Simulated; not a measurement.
## A barrier at the coupled-cluster level

Start structure (CH5NOSi, singlet), relaxed at PBE0-D4/def2-TZVP:

H1  (-0.786, -2.214, -0.741)
O2  (-0.129, -1.745, -0.201)
C3  (-0.391, -0.431, -0.330)
Si4  (0.806, 0.659, 0.667)
N5  (-1.354, -0.056, -1.060)
H6  (0.399, 2.066, 0.431)
H7  (0.704, 0.328, 2.110)
H8  (2.196, 0.438, 0.199)
H9  (-1.447, 0.954, -1.074)
(Å)

The step: CH₅NOSi ([NH][C]([OH])[SiH3]) → CH₅NOSi ([NH2][C]([O])[SiH3]); bonds formed: H1–N5; bonds broken: H1–O2. Basis: def2-TZVPP and def2-QZVPP; cores frozen in the correlated methods. Extrapolation: Hartree–Fock as exp(−7.88 √X), correlation as X^−2.97. Energies below are by CCSD(T) at an estimated basis limit (MP2 extrapolated from triple and quadruple zeta, plus CCSD(T) − MP2 in triple zeta).

Q: What are the electronic barrier and the energy of the step, from the start structure to the end structure? (Judge from chemistry; the value comes from the calculation.)

A: Computed: Barrier 1.480 eV; step energy -0.393 eV (downhill); reverse barrier, their difference, 1.873 eV. Barrier and step energy count from the start structure, the reverse barrier from the end structure.

The saddle point: One imaginary mode of 1911i cm⁻¹.
```json
{"pair": "H1–N5", "start (Å)": "2.25", "saddle (Å)": "1.32", "end (Å)": "1.01"}
{"pair": "H1–O2", "start (Å)": "0.97", "saddle (Å)": "1.32", "end (Å)": "2.51"}
```

Zero-point energy (harmonic, PBE0-D4): ZPE is 1.666 eV at the start and 1.517 eV at the saddle, so the barrier goes from 1.480 to 1.332 eV.

First-order rate constant out of the start structure at 698 K by transition-state theory, with harmonic vibrational free energies alone and no tunnelling: ΔA‡ = 1.330 eV, so k = (kB T/h) exp(−ΔA‡/kB T) ≈ 10^4 s⁻¹ (an order of magnitude at best: rotation, the number of equivalent paths and anharmonicity are left out).

The T1 diagnostic stays at or below 0.020.

Labels in which every atom is bracketed show which atoms are joined, not bond orders.

For scale, one of the runs: CCSD(T)/def2-TZVPP, 205 basis functions, launched by `dft run in.yaml --threads 4 --pin off --events-out ev --progress --plain --max-ram 9574MiB`. Time: 29 s of wall clock on 4 CPU threads of an Intel Xeon Platinum 8175M; the host was shared. Peak host memory: 2.7 GiB.
